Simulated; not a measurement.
Results of a calculation; reference values are marked as such.
Neutral flerovium inside a hard spherical wall (all orbitals vanish at R), configuration held at [Rn] 5f14 6d10 7s2 7p2 and not refilled when levels cross. Level of theory: scalar-relativistic Kohn-Sham, LDA (Slater exchange, Perdew-Wang correlation), spin-polarised, spherical densities, finite nucleus; open shells are filled with parallel spins first (spin-orbit coupling, left out, can overturn this in heavy ions); Fermi nuclear charge, rms radius 6.1 fm (estimated from 0.836 A^(1/3) + 0.57 fm) (a radial shooting solver on a logarithmic mesh with Libxc functionals). Eigenvalues in eV for spin up, with the zero of energy where the potential of the charges vanishes at infinity; a dash marks a level that is unbound or too diffuse for the functional's potential to be trusted. A positive occupied level is held by the wall or, in an anion where self-interaction has pushed it up, behind a barrier. The pressure on the wall is -dE/dV.

R (bohr)  E (hartree)  kinetic (hartree)    e(6p)    e(6d)    e(7s)   e(7p)  e(7d, empty)  e(6f, empty)  pressure (GPa)
free      -49207.4977          66161.211  -77.732  -17.336  -15.902  -3.784             -             -               0
15        -49207.4977          66161.211  -77.731  -17.335  -15.901  -3.783         0.792         2.199        < 0.0001
10        -49207.4966          66161.220  -77.648  -17.254  -15.827  -3.715         1.718         4.269          0.0249
6         -49207.4375          66161.537  -76.190  -15.865  -14.604  -2.067         7.306        10.852            4.12
5         -49207.3151          66162.147  -74.630  -14.427  -13.300   0.210        12.862        15.258            20.1
3.5       -49206.0818          66168.173  -66.351   -6.855   -5.048  14.650        40.238        31.496             432
3         -49204.1811          66176.866  -58.403    0.902    4.916  31.004        66.360        45.116            1560

Cost: 7 timed runs behind this needed 0.26 to 0.31 s of wall time each (median 0.28 s), on one thread (processor not recorded).
